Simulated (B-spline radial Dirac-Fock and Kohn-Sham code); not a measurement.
## Form factor and incoherent scattering function of Md³⁺

System: the Md³⁺ ion in the configuration [Rn] 5f10 7s2 (not the ground configuration).

Level of theory: configuration-average Dirac-Fock orbitals; a radial atomic solver. f₀ is the Fourier transform of the spherical electron density, S the Waller-Hartree incoherent function, and s = sin θ/λ. The electron scattering factor follows from the Mott-Bethe formula f_e = 0.023934 Å⁻¹·(Z − f₀)/s².

```
s (Å⁻¹)      f₀       S  f_e (Å)
      0  98.000   0.000        –
   0.05  96.944   1.255   38.832
   0.06  96.497   1.753   29.938
   0.08  95.404   2.893   20.927
    0.1  94.086   4.149   16.549
   0.12  92.590   5.445   13.978
   0.16  89.246   8.006   10.989
    0.2  85.662  10.450    9.178
   0.25  81.107  13.318    7.618
   0.31  75.757  16.512    6.287
   0.39  69.092  20.525    5.021
   0.49  61.831  25.174    3.904
   0.62  54.240  30.473    2.911
   0.78  47.089  36.283    2.121
   0.99  40.023  42.961    1.489
   1.25  33.445  49.937    1.035
   1.57  27.152  56.504    0.717
   1.98  21.003  62.509    0.488
    2.5  16.116  68.576    0.325
   3.15  13.051  74.793    0.212
   3.97  10.498  80.368    0.137
      5   7.735  84.772    0.089
    6.3   5.650  88.373    0.057
```

f₀ starts at the number of electrons, 98, and has fallen to half at s ≈ 0.74 Å⁻¹. The sum of ⟨r²⟩ over the electrons is 58.91 bohr². For an ion f_e diverges as s goes to zero, because of the net charge.

Values without a named source are computed, but for edge energies of neutral atoms, which are taken from tables.
